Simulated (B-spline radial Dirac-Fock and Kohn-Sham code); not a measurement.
**Ionisation of each subshell: At⁴²⁺**

System: astatine as At⁴²⁺, configuration 1s2 2s2 2p6 3s2 3p6 3d10 4s2 4p6 4d7; nuclear rms radius 5.5391 fm (A = 210).

Input file task.json (cfg lists n, l and occupation; rrms is the nuclear radius in fm):

```json
{"items": [{
  "Z": 85,
  "q": 42,
  "cfg": [[1, 0, 2], [2, 0, 2], [2, 1, 6], [3, 0, 2], [3, 1, 6], [3, 2, 10], [4, 0, 2], [4, 1, 6], [4, 2, 7]],
  "A": 210,
  "rrms": 5.5391,
  "do": ["binding"]
}]}
```

Run with: `python xray_run.py task.json out`

The computed values come from a radial finite-basis atomic code: ΔSCF Dirac-Fock with Breit, self-energy and vacuum polarisation, finite nucleus, configuration average. No correlation. Energies are counted from the vacuum level. Subshells whose hole state is unreliable or did not converge are left out.

All terms are in eV, carry their sign (relaxation lowers the binding energy) and add up to the binding energy; ⟨r⟩ is the mean radius of the orbital in the initial state.

```
subshell  −ε (Koopmans)  relaxation    Gaunt  retardation      QED  binding energy  ⟨r⟩ (bohr)
       K        98283.8      -68.35  -405.42        38.73  -193.66         97655.1       0.015
      L1        19531.7      -29.77   -48.35         3.74   -30.49         19426.8       0.064
      L2        18825.0      -34.89   -81.21         8.27    -1.33         18715.8       0.052
      L3        16221.7      -30.33   -53.85        12.15    -3.62         16146.1       0.061
      M1         6241.4       -8.69    -9.99         0.78    -7.29          6216.2       0.164
      M2         5926.9       -9.70   -16.54         1.46    -0.52          5901.6       0.155
      M3         5321.2       -8.20   -10.79         2.52    -0.97          5303.8       0.171
      M5         4694.0      -10.01    -5.36         0.75     0.21          4679.6       0.153
      N1         2728.8       -1.46    -3.06         0.30    -2.23          2722.4       0.338
      N2         2585.1       -1.58    -4.91         0.48    -0.15          2578.9       0.334
      N3         2399.3       -1.31    -3.19         0.82    -0.30          2395.3       0.359
    N4,5         2155.8       -1.41    -1.71         0.28     0.09          2153.0       0.356
```

For the deepest level, K (1s), the Breit terms make up -0.375 % of the binding energy, QED -0.198 % and orbital relaxation -0.070 %.

Spin-orbit splittings: 2p 2569.7 eV, 3p 597.8 eV, 4p 183.6 eV.

Going to the tabulated ground configuration of the next ion removes an electron from N4,5 (4d), computed at 2153.0 eV. NIST lists 2139 ± 4 eV as the ionisation energy of this species (theoretical), -14.02 eV from the computed value. Where a p, d or f shell is open in either ion the computed value averages over both j values and all terms, while the table refers to the lowest levels; that difference holds spin-orbit splitting (largest in heavy or highly charged ions), term energies where several electrons share open shells, and correlation, and it can reach 10 % or more.
